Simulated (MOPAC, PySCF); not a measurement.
closo-1,5-C2B3H5, neutral singlet in the gas phase. The geometry has D3h symmetry (within 0.05 Å) and had no frequency check at the DFT level, so a distortion to lower symmetry isn't ruled out.

Z-matrix (Å, degrees):
```
B
H 1 1.1973
C 1 1.5532 2 133.25
H 3 1.0849 1 136.75 2 0.00
C 1 1.5532 2 133.25 3 -180.00
H 5 1.0849 1 136.75 2 0.00
B 5 1.5532 6 136.75 1 -120.00
H 7 1.1973 5 133.25 6 0.00
B 5 1.5532 6 136.75 1 120.00
H 9 1.1973 5 133.25 6 0.00
```
Charge 0, spin multiplicity 1.

All levels are single points at this geometry (PBE0-D3(BJ)/def2-SVP); Pople sets use spherical d functions. Orbital energies aren't observables, and empty levels follow the basis.

```csv
level,HOMO (eV),LUMO (eV),gap (eV),dipole (D),"vertical IE, Delta-SCF (eV)"
PBE0-D3(BJ)/def2-SVP in PySCF,-8.74,-0.39,8.35,0.00,10.96
B3LYP/3-21G in PySCF,-8.49,-0.43,8.05,0.00,–
B3LYP/6-311+G** in PySCF,-8.47,-0.74,7.73,0.00,–
B3LYP/6-31G* in PySCF,-8.19,-0.24,7.96,0.00,10.71
PBE/6-31G* in PySCF,-7.24,-1.06,6.18,0.00,10.66
HF/3-21G in PySCF,-11.64,3.39,15.03,0.00,–
HF/6-31G* in PySCF,-11.33,3.72,15.05,0.00,9.88
HF/STO-3G in PySCF,-10.29,7.30,17.58,0.00,–
PM3 in MOPAC,-12.91,-0.08,12.83,0.00,–
```
